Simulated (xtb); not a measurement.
CBr3, doublet, from a rough starting geometry.

The xtb input:
```
$ xtb mol.xyz --gfn 2 --uhf 1 --opt vtight --json

# file mol.xyz
4

Br    -0.96260732     1.63459607    -0.02813768
C     -0.02434277     0.08667079     0.32183295
Br    -0.96194588    -1.60624896    -0.10556690
Br     1.78596940    -0.05146519    -0.06308254
```

**Question.** What dipole moment does GFN2-xTB run with xtb 6.7.1 give?

**Answer.** 0.23 D

**Question.** Give the total energy at the end of the optimisation at the level GFN2-xTB.

**Answer.** -14.307933 Ha
